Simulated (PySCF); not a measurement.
## Finite-field polarisability of Te (tellurium, neutral)

[Kr] 4d10 5s2 5p4, high-spin 3P determinant. All numbers are calculated (PySCF 2.14, the spin-free X2C one-electron Hamiltonian (Gaussian nucleus), in aug-cc-pVTZ-DK3 (8s7p5d2f, 68 functions)). Frozen: [Kr] 4d10. Energy changes in a uniform field (μhartree):

| axis | F (au) | HF | MP2 | CCSD | CCSD(T) |
| --- | --- | --- | --- | --- | --- |
| x | 0.0024 | -103.149 | -104.990 | -104.815 | -105.250 |
| x | 0.0048 | -412.747 | -420.128 | -419.431 | -421.176 |
| y | 0.0022 | -102.407 | -105.064 | -104.609 | -105.363 |
| y | 0.0044 | -409.937 | -420.600 | -418.776 | -421.802 |

By symmetry the remaining axis equals x.

Derive α along x at CCSD(T) from the two fields.

With ΔE = −αF²/2 − γF⁴/24, α = −(16 ΔE(F) − ΔE(2F))/(6F²) = 36.54 bohr³.

And the mean polarisability at each level?

The components xx, yy, zz at CCSD(T) are 36.54, 43.53, 36.54, the third axis being equal by symmetry to one of the two computed. Means: HF 37.98, MP2 38.77, CCSD 38.66, CCSD(T) 38.87 bohr³. Reference: 38 ± 4 bohr³ (recommended; Schwerdtfeger and Nagle, table of static dipole polarizabilities (2023 update)).
